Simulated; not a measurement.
Po XVI, 69 electrons, occupied as [Xe] 4f14 5d1 (the NIST ground configuration). Method: scalar-relativistic Kohn-Sham, LB94 model potential, spin-polarised, spherical densities, finite nucleus; open shells are filled with parallel spins first (spin-orbit coupling, left out, can overturn this in heavy ions); Fermi nuclear charge, rms radius 5.5628 fm; computed with a radial shooting solver on a logarithmic mesh with Libxc functionals.

Radial electron density D(r) = 4 pi r^2 rho(r):

r (bohr)   D(r) (e/bohr)   spin D(r)
0.0008982          11.96  -0.0000141
0.001029           14.51  -0.0000171
0.001179           17.55  -0.0000206
0.001351           21.14  -0.0000247
0.001547           25.35  -0.0000295
0.001759           29.95  -0.0000346
0.002015           35.55  -0.0000408
0.002309           41.92  -0.0000478
0.002645           49.08  -0.0000555
0.00303            56.98  -0.0000638
0.003472           65.52  -0.0000726
0.003977           74.53  -0.0000815
0.004557           83.74  -0.0000904
0.005221           92.78  -0.0000986
0.005981           101.2   -0.000105
0.006853           108.5   -0.000110
0.007851           114.1   -0.000111
0.008995           117.5   -0.000104
0.01031            118.4  -0.0000849
0.01181            117.0  -0.0000391
0.01353            113.7   0.0000597
0.01537            109.7    0.000249
0.01761            106.1    0.000647
0.02018            104.9     0.00143
0.02312            107.5     0.00292
0.02649            115.0     0.00567
0.03035            126.8      0.0105
0.03477            140.7      0.0187
0.03983            153.1      0.0318
0.04563            160.0      0.0517
0.05228            158.8      0.0798
0.0599             149.6       0.116
0.06862            136.8       0.158
0.07862            127.0       0.197
0.09007            126.0       0.222
0.1032             134.4       0.219
0.1182             146.2       0.180
0.1344             151.3       0.113
0.154              143.4      0.0383
0.1764             122.8     0.00449
0.2021             100.1      0.0553
0.2315             87.50       0.197
0.2652             89.24       0.372
0.3039             98.07       0.477
0.3482             101.5       0.429
0.3989             92.36       0.237
0.457              73.19      0.0370
0.5236             52.54      0.0150
0.5998             37.14       0.279
0.6872             27.93       0.759
0.7873             21.92        1.23
0.902              16.27        1.45
1.033              10.45        1.32
1.175              5.756       0.966
1.346              2.442       0.545
1.542             0.8016       0.235
1.766             0.1984      0.0756
2.024            0.03604      0.0175
2.318           0.004663     0.00281
2.656          0.0004138    0.000297

D(r) has 4 maxima, at r = 0.0101, 0.0479, 0.134, 0.340 bohr, and minima at 0.0199, 0.0852, 0.243 bohr, inside which lie 1.87, 10.93, 30.24 electrons.

Time and hardware: the calculation behind this took 0.22 s on one thread (processor not recorded).
